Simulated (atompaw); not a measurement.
**Pseudopotential generation for Ac: PAW (atompaw), PBE, scalar-relativistic.**

* Element: actinium
* Generator: atompaw 4.2.0.5
* Type: PAW
* Functional: PBE
* Relativity: scalar-relativistic
* Frozen core: [Xe] 4f14 5d10
* Valence charge: 11
* Reference configuration: 5f0 6s2 6p6 6d1 7s1 7p0 (charge +1)
* Partial waves: 6s (bound): rc 2.65 bohr; 7s (bound): rc 2.40 bohr; 6p (bound): rc 2.60 bohr; 7p (bound, empty): rc 3.00 bohr; 6d (bound): rc 3.00 bohr; 6d channel at -0.2 Ry: rc 3.00 bohr; 5f (bound, empty): rc 1.95 bohr; 5f channel at 1.05 Ry: rc 1.95 bohr
* Local potential: troulliermartins scheme with l = 4 at 0 Ry, radius 2.74 bohr
* Core correction: smooth core density matched at 3.00 bohr
* Augmentation charge: besselshape compensation charge, radius 2.70 bohr; PAW radius 3.00 bohr; waves and projectors: custom polynom2 7 10 vanderbiltortho

All-electron outer shells of the reference configuration (PBE, scalar-relativistic, ld1.x):

| shell | level (eV) | outermost node (bohr) | outermost maximum (bohr) |
| --- | --- | --- | --- |
| 5p | -180.95 | 0.43 | 0.75 |
| 5d | -85.94 | 0.45 | 0.86 |
| 6s | -46.37 | 0.84 | 1.45 |
| 6p | -25.87 | 0.95 | 1.75 |
| 7s | -8.67 | 1.89 | 3.57 |
| 6d | -7.45 | 1.17 | 2.55 |
| 5f | -5.60 | 0.47 | 1.25 |
| 7p | -5.14 | 2.36 | 4.71 |

Question: Does the generator finish with these settings?

Answer: Yes, a potential is produced.

Question: Estimate the cutoffs (Ry, on a coarse ladder) from which the occupation-weighted sum of valence levels, in a spherical-Bessel basis at the reference potential, stays within 10 and 1 mRy of its value at 400 Ry.

Answer: 30 Ry and 60 Ry.

Question: Does the potential have ghost states?

Answer: Ghost state, extra bound levels that the all-electron valence spectrum of the same l lacks: s at -84.2 eV. A true bound ghost makes a file unfit for plane-wave use. The logarithmic derivative shows an extra or strongly shifted pseudo pole above the reference energy (p near 1.52 Ry).

Question: Is the overlap operator S = 1 + Σ q|β⟩⟨β| positive definite (Bessel basis up to 400 Ry)?

Answer: Yes: its lowest eigenvalue is 0.61 (p channel).

The atompaw run behind this took 28 s (wall time) on one thread (processor not recorded).
